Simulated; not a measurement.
A made-up structure of C2H3BN, doublet:

```csv
atom,x (Å),y (Å),z (Å)
B1,-0.7740,0.9985,-0.2840
C2,-0.0689,-0.3150,-0.1480
C3,0.2100,-1.7308,-0.3667
N4,0.9628,-0.9766,0.4340
H5,0.0621,-2.6583,-0.8579
H6,-0.3681,1.9510,0.3136
H7,1.7693,-0.9826,1.0444
```

It is relaxed with PBE-D4/def2-SVP and then PBE0-D4/def2-TZVP. Atoms count as bonded within 1.22 times the sum of their covalent radii (H–H: 0.88 Å). The end point is not checked to be a true minimum.

Task: Does its bonding change? (Judge from chemistry; the calculation decides.)

Result: The calculation gives: Yes. Formed: none; broken: C2–N4.

Where it ends: The first stage lowers the energy by 3.13 eV in 18 steps. It ends as C₂H₃BN ([BH][C][CH][NH]):
```
7
angstrom
B -0.8087 1.1603 -0.2687
C -0.0968 0.0203 -0.0787
C 0.5634 -1.2118 0.0482
N 1.6140 -1.4269 0.7398
H 0.0555 -1.9988 -0.5360
H -1.4186 2.1477 -0.4285
H 1.8844 -2.4046 0.6593
```

Labels in which every atom is bracketed show which atoms are joined, not bond orders.

For scale, one of the runs: PBE0-D4/def2-TZVP relaxation, 142 basis functions, launched by `dft run in.yaml --threads 2 --pin off --events-out ev --progress --plain --max-ram 4352MiB`. The run took about 80 s on 2 CPU threads of an Arm Neoverse V2 (shared host).
